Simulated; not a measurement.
Reaction (ligand exchange at a B–C bond): `CB(Cl)Cl` + HBr → `ClB(Cl)Br` + CH₄

Computed with an electronic-structure code on PBE0-D4/def2-TZVP structures; ΔE is electronic, products minus reactants. CBS: MP2 limit from def2 TZ/QZ plus the TZ coupled-cluster correction, frozen cores. This one scheme is used for every species. Functionals use def2-TZVPP. For Br outer-core shells are correlated without core-valence functions, which leaves a few kJ/mol of doubt a bond. Scalar relativity is left out up to krypton.

```
    species  CAM-B3LYP energy (Eh)
 `CB(Cl)Cl`             -985.29258
        HBr            -2574.88402
`ClB(Cl)Br`            -3519.69155
        CH₄              -40.50483
```

Problem. Work out ΔE.

Solution. ΔE = (-3519.69155) + (-40.50483) − (-985.29258) − (-2574.88402) = -0.01978 Eh = -0.54 eV. CCSD(T)/CBS gives -0.61 eV.

Problem. What do rigid-rotor, harmonic-oscillator terms from PBE0-D4/def2-TZVP frequencies (298.15 K, 1 bar) make of the CCSD(T)/CBS value? (An estimate is asked.)

Solution. Computed: ΔZPE = +0.08 eV, ΔH = -0.54 eV, ΔS = -22 J/(mol·K), ΔG = -0.47 eV. Modes under 50 cm⁻¹ make the entropy rough.

Largest T1 diagnostic among the species: 0.011.

Leaving LDA and LC-ωPBE aside and taking each functional with its dispersion term where it has one, the values, not all of them listed here, spread over 0.09 eV, from revPBE-D4 to CAM-B3LYP-D4. LDA lies +0.05 eV from PBE without D4. In def2-TZVPP, CCSD(T) changes the Hartree–Fock value by −0.08 eV (the triples alone add −0.03 eV) and MP2 changes it by −0.16 eV.

Wall-clock times of runs on species here (2 to 7 atoms): revPBE-D4/def2-TZVPP single point (4 runs), 0.25 to 3.9 s each; PBE0-D4/def2-TZVPP single point (4 runs), 0.25 to 3.2 s each; B3LYP-D4/def2-TZVPP single point (4 runs), 0.4 to 6.5 s each; PBE0-D4/def2-TZVP vibrational analysis (4 runs), 1.7 to 52 s each. They ran on 2 to 4 threads of AMD EPYC 7R13 or Arm Neoverse V1 (where recorded). Some hosts were shared, and the program was a development build.
